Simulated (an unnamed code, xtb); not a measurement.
PBE against PBE0 for SbFCl2, multiplicity 1. Each level is taken at its own relaxed geometries (xtb for GFN2-xTB; the unnamed code for the rest; where no basis is named, def2-TZVP with def2 ECPs; correlated levels with the program's default frozen cores; DFT functionals carry a dispersion term only where D3 is named).

The structure compared is the lowest at PBE0 among those that both levels reach and that pass the checks made (modes over 15 cm⁻¹, clear bonding, no singlet with degenerate open orbitals and, where defined, T1 under 0.022 for singlets or 0.03 for open shells and <S²> within 0.1 of the pure value). Its geometry at PBE:

```xyz
4

Sb     0.0705     0.0000     0.8285
F      1.7476     0.0000    -0.1268
Cl    -0.9091     1.7905    -0.3509
Cl    -0.9091    -1.7905    -0.3509
```
Charge 0, spin multiplicity 1.

| quantity | GFN2-xTB | PBE | PBE0 | MP2 |
|---|---|---|---|---|
| Cs saddle (T-shaped and planar, Cl on the stem, trans Cl/F; mode on F atoms) above the Cs minimum (kcal/mol) | - | 31.0 | ? | - |
| C2v saddle (T-shaped and planar, F on the stem, trans Cl/Cl; mode on Cl/Sb atoms) above the Cs minimum (kcal/mol) | - | 29.8 | ? | - |
| mean Cl–Sb bond (Å) | 2.337 | 2.357 | ? | 2.315 |
| mean F–Sb bond (Å) | 2.013 | 1.930 | ? | 1.895 |
| highest mode (cm⁻¹) | 386 | 589 | ? | 643 |
| harmonic zero-point energy (kcal/mol) | 1.97 | 2.48 | ? | 2.73 |

Question: Estimate the withheld PBE0 values from the levels shown.

Answer: 
- Cs saddle (T-shaped and planar, Cl on the stem, trans Cl/F; mode on F atoms) above the Cs minimum (kcal/mol), PBE0: 36.6
- C2v saddle (T-shaped and planar, F on the stem, trans Cl/Cl; mode on Cl/Sb atoms) above the Cs minimum (kcal/mol), PBE0: 35.2
- mean Cl–Sb bond (Å), PBE0: 2.328
- mean F–Sb bond (Å), PBE0: 1.899
- highest mode (cm⁻¹), PBE0: 632
- harmonic zero-point energy (kcal/mol), PBE0: 2.65

PBE − PBE0: Cs saddle (T-shaped and planar, Cl on the stem, trans Cl/F; mode on F atoms) above the Cs minimum (kcal/mol) -5.6; C2v saddle (T-shaped and planar, F on the stem, trans Cl/Cl; mode on Cl/Sb atoms) above the Cs minimum (kcal/mol) -5.3; mean Cl–Sb bond (Å) +0.029; mean F–Sb bond (Å) +0.032; highest mode (cm⁻¹) -43; harmonic zero-point energy (kcal/mol) -0.17.

A dash: that level gave no like point that passes the checks.

Energy differences are electronic, without zero-point terms. The ab initio and DFT runs are restricted. MP2 started from a stationary point reached with PBE0/def2-TZVP with def2 ECPs. Only some starts were tried; other isomers or loose complexes may lie lower. Modes are matched by rank, not by symmetry. 

PBE0 is itself an approximate functional, so these are differences between two approximations. Differences are taken before rounding.
Bonds are judged by distance (1.2 times the sum of covalent radii, 1.32 for bridging hydrogen, 1.5 where pieces are held stiffly; atoms across a flat four-ring of two O, N, S or halogen bridges, and doubly bridged s-block atoms, are not joined).
